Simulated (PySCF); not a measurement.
Ga(Cp) (C₅H₅Ga), SMILES [Ga+].c1cc[cH-]c1 (of its parts, which are bonded in the computed structure), neutral, multiplicity 1.

Geometry: ωB97X-D3(BJ)/def2-SVP. The isomer is the one that the SMILES or the coordinates give; other isomers of the formula were not compared.

Level of theory: HF/def2-TZVP (PySCF).

Gas-phase values at a fixed geometry.

```json
{
 "total_energy": "-2115.56171 hartree",
 "point_group": "C5v",
 "highest_occupied_level": "-8.65 eV",
 "lowest_empty_level": "2.25 eV",
 "orbital_gap": "10.91 eV",
 "dipole_moment": "0.36 D",
 "quadrupole, principal values (traceless, Buckingham form, about the centre of nuclear charge)": "-9.48, 4.74, 4.74 D·Å",
 "mean_static_polarisability": "88.6 bohr³ (13.13 Å³)",
 "polarisability_principal_values": "84.1, 84.1, 97.5 bohr³"
}
```
